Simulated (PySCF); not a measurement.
HAs, triplet, geometry from GFN2-xTB.

Input for PySCF:
```python
from pyscf import gto, scf, dft

mol = gto.M(
    atom='''
As   -0.00000000   -0.00000000   -0.04454376
H     0.00000000    0.00000000    1.46994393
''',
    basis='aug-cc-pvdz',
    spin=2,
    verbose=4,
)

mf = dft.UKS(mol)
mf.xc = 'b3lyp'
mf.kernel()
```

Problem. What does this run give for the number of basis functions, HOMO energy?

Solution. 
* **number of basis functions**: 45
* **HOMO energy**: -6.67 eV

These values belong to the state on which the SCF converged, which isn't shown to be the lowest.
